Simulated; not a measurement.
Results of a calculation; reference values are marked as such.
The neptunium ion Np31+, 62 electrons, occupied as [Kr] 4d10 4f14 5s2 (the NIST ground configuration).

Level of theory: non-relativistic Kohn-Sham, PBE, spin-polarised, spherical densities, point nucleus; relativity is left out, which matters for an element this heavy (a radial shooting solver on a logarithmic mesh with Libxc functionals).

Energy parts (eV):
part                       energy
total                  -705103.59
kinetic                 704998.28
electron-nucleus      -1615692.25
Hartree                 216704.45
exchange-correlation    -11114.07

Orbitals (lengths in bohr, moments of r in powers of bohr; <r^-3> diverges for s and p1/2; r(90%) holds 90 % of the orbital's charge):
orbital  occ.  eigenvalue (eV)  r(90%)       <r^4>  <r^-3>
1s          2        -103642.2  0.0289   3.138e-07       -
2s          2        -18745.49   0.104  0.00004894       -
2p          6        -18174.41  0.0924  0.00003030   29130
3s          2        -5380.429   0.246    0.001560       -
3p          6        -5100.721   0.238    0.001350    6630
3d         10        -4579.294   0.213   0.0008574    1209
4s          2        -1978.491   0.505     0.02849       -
4p          6        -1848.283   0.509     0.02893    1766
4d         10        -1605.907   0.512     0.02902   298.3
4f         14        -1270.795   0.503     0.02650   78.62
5s          2        -991.6368   0.922      0.3232       -
5p          0        -934.4227   0.943      0.3523   584.4
6s          0        -604.0937    1.46       2.106       -

The highest occupied level is 5s at -991.64 eV. The density falls to 0.001 e/bohr^3 at r = 1.38 bohr.

Timing: the calculation behind this needed 0.21 s (wall time) on one thread (processor not recorded).
